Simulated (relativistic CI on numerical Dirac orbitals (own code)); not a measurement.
Energy levels of Mt LXXXIV

Method of calculation: Dirac-Coulomb-Breit CI, orbitals from a KLI potential per configuration, QED by a radiative potential, unscaled Slater integrals (own radial code, finite nucleus).

CI space (outside the closed core [Ne]): 3s2 3p6 3d8, 3s2 3p5 3d9, 3s2 3p4 3d10, 3s 3p6 3d9, 3p6 3d10, 3s 3p5 3d10, 3s2 3p6 3d7 4s, 3s2 3p6 3d7 4p, 3s2 3p6 3d7 4d, 3s2 3p4 3d9 4s, 3s2 3p5 3d8 4s, 3s2 3p6 3d7 4f, 3s2 3p4 3d9 4p, 3s2 3p6 3d6 4s2, 3s2 3p5 3d8 4p, 3s2 3p4 3d9 4d. Levels of other configurations are missing.

The lowest level is 3s2 3p6 3d8 3F_4, with 82 % of that term; Hund's rules for 3s2 3p6 3d8 give 3F with J = 4, in agreement.

| No. | Configuration | Term | J | E (eV) | % | Landé g | jj configuration (%) |
| --- | --- | --- | --- | --- | --- | --- | --- |
| 1 | 3s2 3p6 3d8 | 3F | 4 | 0.00 | 82 | 1.178 | 3d5/2^4 (100) |
| 2 | 3s2 3p6 3d8 | 1D | 2 | 15.93 | 48 | 1.168 | 3d5/2^4 (100) |
| 3 | 3s2 3p6 3d8 | 1S | 0 | 52.14 | 57 |  | 3d5/2^4 (100) |
| 4 | 3s2 3p6 3d8 | 3F | 3 | 420.38 | 100 | 1.055 | 3d3/2^3 3d5/2^5 (100) |
| 5 | 3s2 3p6 3d8 | 3P | 2 | 436.73 | 51 | 1.136 | 3d3/2^3 3d5/2^5 (100) |
| 6 | 3s2 3p6 3d8 | 1G | 4 | 442.36 | 82 | 1.016 | 3d3/2^3 3d5/2^5 (100) |
| 7 | 3s2 3p6 3d8 | 3P | 1 | 447.20 | 100 | 1.475 | 3d3/2^3 3d5/2^5 (100) |
| 8 | 3s2 3p6 3d8 | 3F | 2 | 852.60 | 65 | 0.778 | 3d3/2^2 3d5/2^6 (100) |
| 9 | 3s2 3p6 3d8 | 3P | 0 | 894.36 | 57 |  | 3d3/2^2 3d5/2^6 (100) |
| 10 | 3s2 3p5 3d9 | 3F° | 4 | 1037.27 | 100 | 1.222 | 3p3/2^3 3d5/2^5 (100) |
| 11 | 3s2 3p5 3d9 | 1D° | 2 | 1054.47 | 48 | 1.174 | 3p3/2^3 3d5/2^5 (100) |
| 12 | 3s2 3p5 3d9 | 3D° | 3 | 1080.83 | 73 | 1.219 | 3p3/2^3 3d5/2^5 (100) |
| 13 | 3s2 3p5 3d9 | 1P° | 1 | 1099.96 | 58 | 1.089 | 3p3/2^3 3d5/2^5 (100) |
| 14 | 3s2 3p5 3d9 | 3D° | 2 | 1482.00 | 54 | 1.044 | 3p3/2^3 3d3/2^3 3d5/2^6 (100) |
| 15 | 3s2 3p5 3d9 | 3F° | 3 | 1496.67 | 54 | 1.029 | 3p3/2^3 3d3/2^3 3d5/2^6 (100) |
| 16 | 3s2 3p5 3d9 | 3P° | 0 | 1496.85 | 100 |  | 3p3/2^3 3d3/2^3 3d5/2^6 (100) |
| 17 | 3s2 3p5 3d9 | 3P° | 1 | 1497.33 | 51 | 1.020 | 3p3/2^3 3d3/2^3 3d5/2^6 (100) |
| 18 | 3s2 3p4 3d10 | 3P | 2 | 2129.45 | 67 | 1.305 | 3p3/2^2 (100) |
| 19 | 3s2 3p4 3d10 | 1S | 0 | 2164.65 | 66 |  | 3p3/2^2 (100) |
| 20 | 3s2 3p5 3d9 | 3P° | 2 | 3427.16 | 48 | 1.266 | 3p1/2 3p3/2^4 3d5/2^5 (100) |
| 21 | 3s2 3p5 3d9 | 3F° | 3 | 3436.22 | 43 | 1.079 | 3p1/2 3p3/2^4 3d5/2^5 (100) |
| 22 | 3s2 3p5 3d9 | 3F° | 2 | 3819.44 | 74 | 0.733 | 3p1/2 3p3/2^4 3d3/2^3 3d5/2^6 (100) |
| 23 | 3s 3p6 3d9 | 3D | 3 | 3868.99 | 100 | 1.303 | 3s 3d5/2^5 (100) |
| 24 | 3s2 3p5 3d9 | 3D° | 1 | 3879.20 | 49 | 0.809 | 3p1/2 3p3/2^4 3d3/2^3 3d5/2^6 (100) |
| 25 | 3s 3p6 3d9 | 1D | 2 | 3890.86 | 56 | 1.049 | 3s 3d5/2^5 (99) |
| 26 | 3s2 3p6 3d7 4s | 5F | 5 | 3918.58 | 51 | 1.262 | 3d5/2^3 4s (100) |
| 27 | 3s2 3p6 3d7 4s | 3F | 4 | 3925.18 | 42 | 1.100 | 3d5/2^3 4s (100) |
| 28 | 3s2 3p6 3d7 4s | 3P | 2 | 3944.29 | 50 | 1.382 | 3d5/2^3 4s (100) |
| 29 | 3s2 3p6 3d7 4s | 1P | 1 | 3946.92 | 32 | 0.977 | 3d5/2^3 4s (100) |
| 30 | 3s2 3p6 3d7 4s | 3D | 3 | 3957.62 | 53 | 1.316 | 3d5/2^3 4s (99) |
| 31 | 3s2 3p6 3d7 4s | 1D | 2 | 3961.63 | 32 | 1.046 | 3d5/2^3 4s (99) |
| 32 | 3s2 3p6 3d7 4p | 3F° | 4 | 4108.22 | 34 | 1.235 | 3d5/2^3 4p1/2 (100) |
| 33 | 3s2 3p6 3d7 4p | 3G° | 5 | 4110.60 | 36 | 1.128 | 3d5/2^3 4p1/2 (100) |
| 34 | 3s2 3p6 3d7 4p | 3P° | 1 | 4132.67 | 30 | 1.314 | 3d5/2^3 4p1/2 (100) |
| 35 | 3s2 3p6 3d7 4p | 3D° | 2 | 4133.62 | 29 | 1.046 | 3d5/2^3 4p1/2 (100) |
| 36 | 3s2 3p6 3d7 4p | 3P° | 2 | 4146.24 | 29 | 1.271 | 3d5/2^3 4p1/2 (100) |
| 37 | 3s2 3p6 3d7 4p | 3F° | 3 | 4147.66 | 27 | 1.092 | 3d5/2^3 4p1/2 (100) |
| 38 | 3s 3p6 3d9 | 3D | 1 | 4295.59 | 100 | 0.473 | 3s 3d3/2^3 3d5/2^6 (100) |
| 39 | 3s 3p6 3d9 | 3D | 2 | 4303.61 | 55 | 1.064 | 3s 3d3/2^3 3d5/2^6 (96) |
| 40 | 3s2 3p6 3d7 4s | 5F | 4 | 4342.85 | 72 | 1.249 | 3d3/2^3 3d5/2^4 4s (100) |
| 41 | 3s2 3p6 3d7 4s | 3F | 3 | 4347.23 | 45 | 1.045 | 3d3/2^3 3d5/2^4 4s (100) |
| 42 | 3s2 3p6 3d7 4s | 5F | 5 | 4350.82 | 41 | 1.188 | 3d3/2^3 3d5/2^4 4s (100) |
| 43 | 3s2 3p6 3d7 4s | 3F | 4 | 4355.59 | 41 | 1.013 | 3d3/2^3 3d5/2^4 4s (100) |
| 44 | 3s2 3p6 3d7 4s | 5P | 2 | 4362.70 | 34 | 1.281 | 3d3/2^3 3d5/2^4 4s (100) |
| 45 | 3s2 3p6 3d7 4s | 3D | 1 | 4362.85 | 26 | 1.143 | 3d3/2^3 3d5/2^4 4s (100) |

Energies count from the lowest computed level; ° marks odd parity. Filled j subshells are mostly left out of the jj labels.

The mean weight of the leading LS term, summed over parents, in these 45 levels is 57 %, and that of the leading jj configuration (from the same eigenvectors) 100 %, so jj coupling describes them better and the LS labels are nominal.

At this charge energies of transitions that change n are usually good to better than 1 %, and those within a shell (Δn = 0) to a few per cent.

LS names give the leading component of a level, which can be under half, so a name can repeat, a term be missing and a line seem to break the LS rules.

Timing: the run behind this took 1 s (wall time) on one thread (processor not recorded).
